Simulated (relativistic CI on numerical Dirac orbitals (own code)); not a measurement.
**Calculated levels, Th XXXIII**

Method of calculation: Dirac-Coulomb-Breit CI, KLI orbitals optimised for each configuration, model QED (radiative potential, 1s self-energy scaled to tabulated hydrogen-like ionisation energies), unscaled Slater integrals (own radial code, finite nucleus).

Configurations in the expansion (outside the closed core [Ar] 3d10): 4s²4p⁶4d¹⁰4f¹², 4s²4p⁶4d¹⁰4f¹¹5s, 4s²4p⁶4d⁹4f¹³, 4s²4p⁶4d¹⁰4f¹⁰5s², 4s²4p⁶4d¹⁰4f¹¹5p, 4s²4p⁶4d⁸4f¹⁴, 4s²4p⁶4d¹⁰4f¹⁰5s5p, 4s²4p⁵4d¹⁰4f¹³, 4s²4p⁶4d¹⁰4f¹¹5d, 4s²4p⁶4d¹⁰4f¹⁰5p², 4s²4p⁶4d¹⁰4f¹⁰5s5d, 4s²4p⁶4d⁹4f¹¹5s², 4s²4p⁶4d⁹4f¹²5s, 4s²4p⁶4d¹⁰4f¹¹5f, 4s4p⁶4d¹⁰4f¹³, 4s²4p⁶4d¹⁰4f¹¹6s, 4s²4p⁴4d¹⁰4f¹⁴, 4s²4p⁶4d⁹4f¹²5p, 4s²4p⁶4d⁸4f¹³5s, 4s²4p⁶4d¹⁰4f¹¹6p, 4s²4p⁶4d¹⁰4f¹¹5g, 4s²4p⁶4d¹⁰4f¹¹6d, 4s²4p⁵4d⁹4f¹⁴, 4s²4p⁶4d⁸4f¹³5d, 4s²4p⁶4d¹⁰4f¹¹7s, 4s²4p⁵4d¹⁰4f¹²5s, 4p⁶4d¹⁰4f¹⁴, 4s4p⁶4d⁹4f¹⁴, 4s4p⁶4d¹⁰4f¹²5s, 4s²4p⁴4d¹⁰4f¹³5s, 4s4p⁵4d¹⁰4f¹⁴, 4s4p⁵4d¹⁰4f¹³5s, 4s4p⁶4d¹⁰4f¹²6s. Levels of other configurations are missing.

| No. | Configuration | Term | J | E (eV) | % | Landé g | Lifetime (s) |
| --- | --- | --- | --- | --- | --- | --- | --- |
| 41 | 4s²4p⁶4d¹⁰4f¹¹5s | ³P° | 0 | 178.977 | 81 |  | 1.19e-07 |
| 42 | 4s²4p⁶4d¹⁰4f¹¹5s | ¹D° | 2 | 179.332 | 30 | 0.993 | 1.88e-07 |
| 43 | 4s²4p⁶4d¹⁰4f¹¹5s | ³P° | 1 | 179.595 | 52 | 1.334 | 1.50e-07 |
| 44 | 4s²4p⁶4d¹⁰4f¹¹5s | ³K° | 6 | 180.238 | 41 | 0.960 | 3.41e-07 |
| 45 | 4s²4p⁶4d¹⁰4f¹¹5s | ³I° | 7 | 180.346 | 58 | 1.081 | 4.59e-07 |
| 46 | 4s²4p⁶4d¹⁰4f¹¹5s | ³H° | 5 | 181.144 | 31 | 0.947 | 4.45e-07 |
| 47 | 4s²4p⁶4d¹⁰4f¹¹5s | ⁵D° | 4 | 181.152 | 63 | 1.348 | 4.12e-06 |
| 48 | 4s²4p⁶4d¹⁰4f¹¹5s | ⁵G° | 2 | 181.156 | 32 | 0.871 | 1.02e-06 |
| 49 | 4s²4p⁶4d¹⁰4f¹¹5s | ³H° | 6 | 181.245 | 46 | 1.072 | 4.43e-07 |
| 50 | 4s²4p⁶4d¹⁰4f¹¹5s | ³D° | 1 | 181.462 | 50 | 0.776 | 2.44e-07 |
| 51 | 4s²4p⁶4d¹⁰4f¹¹5s | ³D° | 2 | 181.657 | 27 | 1.007 | 5.74e-07 |
| 52 | 4s²4p⁶4d¹⁰4f¹¹5s | ³L° | 9 | 181.941 | 100 | 1.106 |  |
| 53 | 4s²4p⁶4d¹⁰4f¹¹5s | ³I° | 6 | 182.066 | 29 | 1.100 | 6.56e-07 |
| 54 | 4s²4p⁶4d¹⁰4f¹¹5s | ³G° | 3 | 182.158 | 24 | 1.046 | 1.49e-06 |
| 55 | 4s²4p⁶4d¹⁰4f¹¹5s | ³I° | 5 | 182.345 | 32 | 0.976 | 2.70e-07 |
| 56 | 4s²4p⁶4d¹⁰4f¹¹5s | ³L° | 8 | 182.704 | 52 | 1.003 |  |
| 57 | 4s²4p⁶4d¹⁰4f¹¹5s | ³D° | 3 | 182.919 | 59 | 1.231 | 7.15e-07 |
| 58 | 4s²4p⁶4d¹⁰4f¹¹5s | ⁵I° | 4 | 183.226 | 39 | 0.890 | 5.19e-06 |
| 59 | 4s²4p⁶4d¹⁰4f¹¹5s | ³I° | 5 | 183.852 | 43 | 1.046 | 2.76e-06 |
| 60 | 4s²4p⁶4d¹⁰4f¹¹5s | ³H° | 4 | 185.862 | 71 | 0.862 | 5.68e-07 |
| 61 | 4s²4p⁶4d¹⁰4f¹¹5s | ³G° | 3 | 186.073 | 35 | 0.984 | 1.96e-06 |
| 62 | 4s²4p⁶4d¹⁰4f¹¹5s | ³H° | 5 | 186.178 | 38 | 1.060 | 3.50e-07 |
| 63 | 4s²4p⁶4d¹⁰4f¹¹5s | ³G° | 4 | 186.887 | 44 | 1.060 | 1.94e-06 |
| 64 | 4s²4p⁶4d¹⁰4f¹¹5s | ³D° | 2 | 186.895 | 28 | 1.001 | 3.51e-07 |
| 65 | 4s²4p⁶4d¹⁰4f¹¹5s | ³G° | 3 | 187.510 | 36 | 1.046 | 9.48e-07 |
| 66 | 4s²4p⁶4d¹⁰4f¹¹5s | ⁵F° | 1 | 187.634 | 25 | 0.956 | 2.62e-07 |
| 67 | 4s²4p⁶4d¹⁰4f¹¹5s | ³P° | 2 | 187.754 | 30 | 1.214 | 5.16e-07 |
| 68 | 4s²4p⁶4d¹⁰4f¹¹5s | ³I° | 7 | 188.473 | 42 | 1.063 | 4.81e-06 |
| 69 | 4s²4p⁶4d¹⁰4f¹¹5s | ³K° | 6 | 188.526 | 45 | 0.940 | 5.12e-07 |
| 70 | 4s²4p⁶4d¹⁰4f¹¹5s | ³D° | 2 | 190.875 | 29 | 1.193 | 1.44e-06 |
| 71 | 4s²4p⁶4d¹⁰4f¹¹5s | ³D° | 1 | 190.962 | 37 | 0.981 | 1.58e-07 |
| 72 | 4s²4p⁶4d¹⁰4f¹¹5s | ⁵D° | 0 | 190.998 | 81 |  | 4.20e-07 |
| 73 | 4s²4p⁶4d¹⁰4f¹¹5s | ³L° | 7 | 191.092 | 80 | 0.898 | 3.37e-06 |
| 74 | 4s²4p⁶4d¹⁰4f¹¹5s | ³G° | 3 | 191.258 | 65 | 0.881 | 3.12e-07 |
| 75 | 4s²4p⁶4d¹⁰4f¹¹5s | ³G° | 4 | 191.534 | 41 | 1.127 | 2.20e-06 |
| 76 | 4s²4p⁶4d¹⁰4f¹¹5s | ¹L° | 8 | 191.593 | 47 | 1.020 | 7.63e-05 |
| 77 | 4s²4p⁶4d¹⁰4f¹¹5s | ³G° | 3 | 191.731 | 37 | 1.126 | 8.27e-07 |
| 78 | 4s²4p⁶4d¹⁰4f¹¹5s | ³D° | 2 | 192.267 | 45 | 0.946 | 1.67e-06 |
| 79 | 4s²4p⁶4d¹⁰4f¹¹5s | ³F° | 4 | 192.271 | 50 | 1.157 | 1.22e-06 |
| 80 | 4s²4p⁶4d¹⁰4f¹¹5s | ³D° | 1 | 192.751 | 63 | 0.818 | 4.24e-07 |
| 81 | 4s²4p⁶4d¹⁰4f¹¹5s | ³H° | 6 | 192.779 | 48 | 1.092 | 1.31e-05 |
| 82 | 4s²4p⁶4d¹⁰4f¹¹5s | ³F° | 3 | 192.856 | 34 | 1.034 | 2.93e-07 |
| 83 | 4s²4p⁶4d¹⁰4f¹¹5s | ³I° | 5 | 192.988 | 39 | 0.949 | 4.03e-07 |
| 84 | 4s²4p⁶4d¹⁰4f¹¹5s | ³H° | 4 | 193.491 | 44 | 0.846 | 7.94e-07 |
| 85 | 4s²4p⁶4d¹⁰4f¹¹5s | ¹H° | 5 | 194.007 | 24 | 1.021 | 9.94e-07 |

Energies count from the lowest computed level; ° marks odd parity; lifetimes are radiative, by E1, M1, E2, M2 decay to levels of this space only; some are left blank where a channel outside the calculation adds to the decay or the decay crosses a small, uncertain gap.

The mean weight of the leading LS term, summed over parents, in these 45 levels is 46 %, and that of the leading jj configuration (from the same eigenvectors) 84 %, so jj coupling describes them better and the LS labels are nominal.

At this charge energies of transitions that change n are usually good to better than 1 %, and those within a shell (Δn = 0) to a few per cent. Terms inside the open d or f shell come out 10 to 20 % too wide with unscaled integrals.

LS names give the leading component of a level, which can be under half, so a name can repeat, a term be missing and a line seem to break the LS rules.

Time and hardware: the run behind this took 17 s on one thread (processor not recorded).
